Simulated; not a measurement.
Saddle point of C3H12AlN, singlet (C₃H₉Al ([CH3][Al]([CH3])[CH3]) + NH₃ → C₂H₈AlN ([CH3][Al]([CH3])[NH2]) + CH₄; bonds formed: C2–H5; dative contacts that become bonds: Al1–N6; bonds broken: Al1–C2, H5–N6), PBE0-D4/def2-TZVP structure:

```csv
atom,x (Å),y (Å),z (Å)
Al1,-0.0142,-0.3557,-0.0355
C2,0.1311,1.7565,0.4946
C3,-1.6260,-1.0658,0.8184
C4,1.7662,-1.1501,0.1416
H5,-0.1309,1.2618,-0.8203
N6,-0.3407,0.3629,-1.7852
H7,-0.7623,2.3627,0.6621
H8,0.3917,1.3335,1.4784
H9,0.9670,2.4137,0.2392
H10,-2.5062,-0.4430,0.6298
H11,-1.5150,-1.1447,1.9045
H12,-1.8576,-2.0715,0.4511
H13,1.8074,-2.1367,-0.3328
H14,2.5445,-0.5364,-0.3233
H15,2.0514,-1.2918,1.1891
H16,-1.2636,0.3724,-2.1966
H17,0.3573,0.3320,-2.5151
```

Energies are electronic, without zero-point energy. Barriers and step energies count from the start structure reached by relaxing down the imaginary mode; all methods use the PBE0-D4 structures, on which another method's saddle can fall below an end. Program: an electronic-structure code. Basis: def2-TZVPP, with def2-QZVPP for the basis limit. Cores are frozen in the correlated methods. B3LYP uses VWN-RPA correlation. Extrapolation: Hartree–Fock as exp(−7.88 √X), correlation as X^−2.97.

| method | barrier (kcal/mol) | step energy (kcal/mol) |
| --- | --- | --- |
| SPW92 | 20.24 | 1.46 |
| PBE-D4 | 24.66 | -1.51 |
| BLYP-D4 | 27.06 | -4.41 |
| r2SCAN-D4 | ? | -1.49 |
| B97M-V | ? | -2.54 |
| PBE0-D4 | 27.93 | -0.43 |
| B3LYP-D4 | 29.44 | -3.40 |
| r2SCAN0-D4 | 28.93 | -0.76 |
| BHLYP-D4 | 33.46 | -2.58 |
| CAM-B3LYP-D4 | ? | -2.92 |
| wB97X-V | 30.93 | -1.57 |
| wB97M-V | 30.68 | -1.61 |
| B2PLYP | 30.47 | -3.44 |
| PBE-QIDH | 30.32 | -0.30 |
| RPA on PBE | 31.80 | -1.66 |
| HF | 41.85 | -4.79 |
| MP2 | 30.16 | -1.72 |
| CCSD | 33.60 | -1.77 |
| CCSD(T) | 31.87 | -1.39 |

Q: Fill in the withheld barriers. (Judge from chemistry; the value comes from the calculation.)

A: The calculation gives: CAM-B3LYP-D4 30.27; r2SCAN-D4 26.45; B97M-V 30.37 kcal/mol. Each is the energy of the saddle less that of the start structure, by the same method.

For comparison, the barrier by CCSD(T) at an estimated basis limit (MP2 extrapolated from triple and quadruple zeta, plus CCSD(T) − MP2 in triple zeta) is 31.27 kcal/mol.

The T1 diagnostic stays at or below 0.010. The start structure is not quite a true minimum (one mode of 80i cm⁻¹).

The step is the kind of exchange with an N–H group that builds nitride films in atomic layer and chemical vapour deposition.

Labels in which every atom is bracketed show which atoms are joined, not bond orders.

For scale, one of the runs: CCSD(T)/def2-TZVPP, 334 basis functions, launched by `dft run in.yaml --threads 8 --pin off --events-out ev --progress --plain --max-ram 19148MiB`. The run took 4 min on 8 CPU threads of a Oxide Virtual Turin-like (shared host), with 15 GiB of host memory at its peak.
